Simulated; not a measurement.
## One reagent, a row of partners

Ligand redistribution between two centres: SiHCl₃ ([Cl][SiH]([Cl])[Cl]) meets different reagents, and the same bond of it breaks. Each row is one chosen step, not always the lowest open to these reactants.

Gas-phase electronic energies, without zero-point energy, by CCSD(T) at an estimated basis limit (MP2 extrapolated from triple and quadruple zeta, plus CCSD(T) − MP2 in triple zeta); the program, def2-TZVPP and QZVPP, frozen cores, core potentials past krypton, on PBE0-D4/def2-TZVP structures. Extrapolation: Hartree–Fock as exp(−7.88 √X), correlation as X^−2.97. All energies, in eV, count from the separated reactants, without counterpoise correction; the start and end structures are the complexes reached by relaxing down from the saddle, and deeper ones may exist. Brackets give SMILES, or, where every atom is bracketed, only which atoms are joined. Steps whose reference was doubtful or whose search ended elsewhere are left out.

| reactants | products | broken | formed | start structure | saddle | end structure | saddle by PBE-D4/TZ |
| --- | --- | --- | --- | --- | --- | --- | --- |
| C₃H₁₀OSn ([CH3][Sn]([CH3])([CH3])[OH]) + SiHCl₃ ([Cl][SiH]([Cl])[Cl]) | SiHCl₃O ([OH][Si]([Cl])([Cl])[Cl]) + C₃H₁₀Sn ([CH3][SnH]([CH3])[CH3]) | H–Si, O–Sn | H–Sn, O–Si | -0.137 | -0.018 | -0.877 | -0.148 |
| SiHCl₃ ([Cl][SiH]([Cl])[Cl]) + BCl₃ ([Cl][B]([Cl])[Cl]) | SiCl₄ ([Cl][Si]([Cl])([Cl])[Cl]) + BHCl₂ ([Cl][BH][Cl]) | B–Cl, H–Si | B–H, Cl–Si | -0.093 | 1.182 | -0.279 | 0.873 |
| CH₃F₃Si ([CH3][Si]([F])([F])[F]) + SiHCl₃ ([Cl][SiH]([Cl])[Cl]) | CH₃Cl₃Si ([CH3][Si]([Cl])([Cl])[Cl]) + SiHF₃ ([F][SiH]([F])[F]) | C–Si, H–Si | C–Si, H–Si | -0.110 | ? | -0.138 | 3.033 |

Q: What is the height of the saddle for CH₃F₃Si ([CH3][Si]([F])([F])[F]) + SiHCl₃ ([Cl][SiH]([Cl])[Cl])? (Judge from chemistry; the value comes from the calculation.)

A: The calculation gives: 3.536 eV relative to the separated reactants, the highest of the series; above its start structure the barrier is 3.536 − (-0.110) ≈ 3.647 eV.

Q: How do the PBE-D4 saddles lie against the coupled-cluster estimate?

A: All lower, by 0.130 to 0.503 eV.

Ligand swaps between two centres remove the fluorinated layer in thermal atomic layer etching, and scramble precursors in the gas phase.

No T1 diagnostic of these runs exceeds 0.012. The filled d shells of Sn are correlated in sets not built for that, so values that involve them are less sure.

For scale, one of the runs: CCSD(T)/def2-TZVPP, 496 basis functions, launched by `dft run in.yaml --threads 11 --pin off --events-out ev --progress --plain --max-ram 174080MiB --backend cuda --devices 0, --max-vram 75GiB`. The run took 42 s on 11 CPU threads of an AMD EPYC 7R13 and one NVIDIA H100 (shared host), with 1.4 GiB of host memory at its peak.
